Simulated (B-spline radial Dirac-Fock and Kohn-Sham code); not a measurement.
# Ionisation of each subshell: Pa³⁹⁺

System: protactinium as Pa³⁹⁺, configuration [Kr] 4d10 4f6; nuclear rms radius 5.6995 fm (A = 231).

The run's input, task.json:

```json
{"items": [{
  "Z": 91,
  "q": 39,
  "cfg": [[1, 0, 2], [2, 0, 2], [2, 1, 6], [3, 0, 2], [3, 1, 6], [3, 2, 10], [4, 0, 2], [4, 1, 6], [4, 2, 10], [4, 3, 6]],
  "A": 231,
  "rrms": 5.6995,
  "do": ["binding"]
}]}
```

Launch: `python xray_run.py task.json out`

Method: Dirac-Fock energy differences between relaxed states, corrected for Breit and QED terms. Computed with a radial B-spline solver. No correlation. Energies are counted from the vacuum level.

All terms are in eV, carry their sign (relaxation lowers the binding energy) and add up to the binding energy; ⟨r⟩ is the mean radius of the orbital in the initial state.

| subshell | −ε (Koopmans) | relaxation | Gaunt | retardation | self-energy | vacuum polarisation | binding energy | ⟨r⟩ (bohr) |
| --- | --- | --- | --- | --- | --- | --- | --- | --- |
| K (1s) | 114940.3 | -79.20 | -511.40 | 49.28 | -326.60 | 80.30 | 114152.7 | 0.014 |
| L1 (2s) | 22800.2 | -38.47 | -62.68 | 4.91 | -53.02 | 12.53 | 22663.5 | 0.057 |
| L2 (2p1/2) | 22006.2 | -44.05 | -105.40 | 10.28 | -4.39 | 1.41 | 21864.0 | 0.047 |
| L3 (2p3/2) | 18375.5 | -38.36 | -67.65 | 15.93 | -4.88 | -0.37 | 18280.1 | 0.057 |
| M1 (3s) | 6928.9 | -14.46 | -13.06 | 1.05 | -12.60 | 2.96 | 6892.8 | 0.149 |
| M2 (3p1/2) | 6571.1 | -15.76 | -21.57 | 1.77 | -1.39 | 0.37 | 6534.5 | 0.140 |
| M3 (3p3/2) | 5720.4 | -13.34 | -13.62 | 3.32 | -1.34 | -0.11 | 5695.3 | 0.158 |
| M4 (3d3/2) | 5158.4 | -16.26 | -9.92 | 0.97 | 0.75 | -0.12 | 5133.8 | 0.136 |
| M5 (3d5/2) | 4986.0 | -15.40 | -7.15 | 1.05 | 0.31 | -0.11 | 4964.7 | 0.141 |
| N1 (4s) | 2793.5 | -2.83 | -3.78 | 0.36 | -3.67 | 0.86 | 2784.5 | 0.314 |
| N2 (4p1/2) | 2630.7 | -2.99 | -6.03 | 0.53 | -0.39 | 0.11 | 2621.9 | 0.311 |
| N3 (4p3/2) | 2384.1 | -2.34 | -3.72 | 0.98 | -0.39 | -0.03 | 2378.6 | 0.340 |
| N4 (4d3/2) | 2123.6 | -2.63 | -2.48 | 0.28 | 0.20 | -0.03 | 2119.0 | 0.332 |
| N5 (4d5/2) | 2075.6 | -2.40 | -1.73 | 0.31 | 0.08 | -0.03 | 2071.8 | 0.341 |
| N6,7 (4f) | 1756.4 | -2.93 | -0.42 | 0.07 | 0.15 | -0.02 | 1753.2 | 0.319 |

For the deepest level, K (1s), the Breit terms make up -0.405 % of the binding energy, QED -0.216 % and orbital relaxation -0.069 %.

Spin-orbit splittings: 2p 3583.9 eV, 3p 839.2 eV, 3d 169.1 eV, 4p 243.3 eV, 4d 47.15 eV.

Going to the tabulated ground configuration of the next ion removes an electron from N6,7 (4f), computed at 1753.2 eV. NIST lists 1760 ± 90 eV as the ionisation energy of this species (theoretical), +6.76 eV from the computed value, within the stated uncertainty.
